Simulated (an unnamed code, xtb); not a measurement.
Pulling on the Ge1–H3 bond in ClGeH3 (SMILES [Cl][GeH3]) (multiplicity 1 held, fragments rigid). Energies count from the point at 1.533 Å.
Geometry at that point (charge 0, multiplicity 1):
```xyz
5

Ge    -0.68437     0.03164     0.00356
Cl     1.48817    -0.06879    -0.00774
H     -1.06959     1.46669    -0.37373
H     -1.14315    -0.32667     1.42175
H     -1.18623    -0.98290    -1.03035
```

R- and RO- levels are restricted; in cc, def2 and unpolarised 6-31G sets they are followed outwards from rest. U- levels take the lowest unrestricted solution at each point, which mixes spins at long bonds. Curves can end on different states.

Correlated levels freeze the cores. Filled d and f shells under p-block atoms count as core.

Codes used: unnamed code (Gaussian orbitals); xtb for the GFN methods.  The GFN methods have no spin term and hold the electronic entropy of 300 K.

Task: One of these levels gives 4.016 eV for the energy at R = 4.906 Å. Which?
(A) U-SCS-MP2/def2-SVP
(B) R-CCSD(T)/def2-SVP
(C) GFN2-xTB
(D) R-HF/def2-SVP

Result: C, GFN2-xTB. The others give 7.461 (R-HF/def2-SVP), 3.692 (U-SCS-MP2/def2-SVP), 3.388 (R-CCSD(T)/def2-SVP). With the bond this stretched, restricted coupled cluster breaks down and here falls below U-CCSD(T) in the same basis, so the R-CCSD(T) value is a failure of the method and not the bond's true energy.

Doubts at one or more of the structures used: a restricted determinant that unrestricted orbitals would lower (R-HF/def2-SVP, R-CCSD(T)/def2-SVP); a spin-contaminated determinant (U-SCS-MP2/def2-SVP); other coupled-cluster roots lie near (R-CCSD(T)/def2-SVP); T1 above 0.05 (R-CCSD(T)/def2-SVP).

The unnamed code is a first-principles code.
